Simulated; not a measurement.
`SC#C[TeH]` + `C#CF` → `FC#C[TeH]` + `C#CS` at 600 K and 1 bar (formal exchange of groups at a Te–C bond).

Program: an electronic-structure code. Geometries: PBE0-D4/def2-TZVP. ΔE: electronic, gas phase. CBS: MP2 limit from def2 TZ/QZ plus the TZ coupled-cluster correction, frozen cores. This one scheme is used for every species. def2 core potentials past Kr. For Te outer-core shells are correlated without core-valence functions, which leaves a few kJ/mol of doubt a bond. Each species was taken in one conformer, which may not be the lowest.

```
    species  CCSD(T)/CBS energy (Eh)  H − E (kJ/mol)  S (J/(mol·K))
`SC#C[TeH]`               -742.72190           113.0          397.9
     `C#CF`               -176.38388            82.8          269.3
`FC#C[TeH]`               -444.10206            87.6          367.0
     `C#CS`               -475.00020           105.8          310.8
```

H − E and S are ideal-gas, rigid-rotor, harmonic terms from PBE0-D4/def2-TZVP, for one conformer and one mirror image of each species. 1 Eh = 2625.50 kJ/mol, R = 8.31446 J/(mol·K).

Problem. By hand: ΔE, ΔH, ΔS and ΔG.

Solution. ΔE = (-444.10206) + (-475.00020) − (-742.72190) − (-176.38388) = 0.00352 Eh = 9.2 kJ/mol. Δ(H − E) = 87.6 + 105.8 − 113.0 − 82.8 = -2.4, so ΔH = 6.8 kJ/mol. ΔS = 367.0 + 310.8 − 397.9 − 269.3 = 10.6 J/(mol·K). ΔG = 6.8 − 600 × (10.6)/1000 = 0.4 kJ/mol.

Problem. By hand: the equilibrium constant, and the temperature at which ΔG would vanish if ΔH and ΔS stayed fixed.

Solution. log₁₀ K = −ΔG/(RT ln 10) = 0.0. ΔG = 0 at ΔH/ΔS = 642 K, though so small a ΔH makes that figure unsure.

TΔS isn't small against ΔH here. The sign of ΔG lies within the doubt. A doubt of 5 kJ/mol in ΔE shifts log₁₀ K by 0.4 here. Other conformers and mirror images would add mixing entropy, several J/(mol·K) or more a flexible species. These are equilibria of isolated gas molecules and say nothing of rates. Largest T1 diagnostic: 0.013 (customary marks: 0.02 for closed shells, 0.045 for open ones).

Wall times of runs on species here (4 to 6 atoms): PBE0-D4/def2-TZVP relaxation (4 runs), 7 to 34 s each; PBE0-D4/def2-TZVP vibrational analysis (4 runs), 20 s to 1.8 min each. They ran on 2 threads of AMD EPYC 7R13 or Arm Neoverse V1 (where recorded). Some hosts were shared, and the program was a development build.
